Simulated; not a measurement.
Starting geometry of a relaxation: [disilylmethane]+ (intended: bonds 2 C–H, 2 C–Si, 6 H–Si), torsions set: Si1-C2-Si3-H9 = 180 deg, H4-Si1-C2-Si3 = 120 deg.

```xyz
11

Si     1.1567     1.0165    -0.4947
C     -0.0579    -0.4385    -0.6375
Si    -1.1212    -0.7287     0.9110
H      2.5344     0.5402    -0.6635
H      0.8639     2.0052    -1.5346
H      1.0261     1.6382     0.8247
H      0.5015    -1.3478    -0.8598
H     -0.7137    -0.2712    -1.4925
H     -2.0141    -1.8677     0.6880
H     -1.9145     0.4692     1.1940
H     -0.2615    -1.0152     2.0652
```
Charge +1, spin multiplicity 2.

Calculation: PBE0/def2-TZVP, unrestricted.

After 9 energy evaluations the energy has fallen by 18.5 kcal/mol and the intended bonds are there. The end point (Cs): first-order saddle, 109i cm⁻¹. The set torsions now read 180, 119°. The lowest imaginary mode moves mainly H4, H5, H6, H9. The symmetry of the start probably held the run here.
Pushed off the saddle, the structure relaxes by a further 0.76 kcal/mol and now the bonds are those of the previous point (now against before: sorted bond angles differing by up to 10°; H–Si–C–Si torsions 42/43/84/158° against 0/66/67/119/180°). The end point (C2): minimum. The set torsions now read -158, 84°.

Final geometry:
```xyz
11

Si     1.0943     0.9505    -0.3039
C     -0.2393    -0.3901    -0.8548
Si    -0.9165    -0.6278     0.9792
H      2.2913     0.2379     0.1701
H      1.1618     1.4858    -1.7020
H      0.5123     1.9003     0.6656
H      0.2847    -1.2351    -1.3030
H     -1.0597    -0.0433    -1.4841
H     -1.4694    -1.9738     0.6202
H     -1.9099     0.4257     1.2414
H      0.1985    -0.6849     1.9457
```

At the end point <S²> = 0.76. Bonds are judged by distance (1.2 times the sum of covalent radii, 1.32 for bridging hydrogen, 1.5 where pieces are held stiffly; atoms across a flat four-ring of two O, N, S or halogen bridges, and doubly bridged s-block atoms, are not joined).
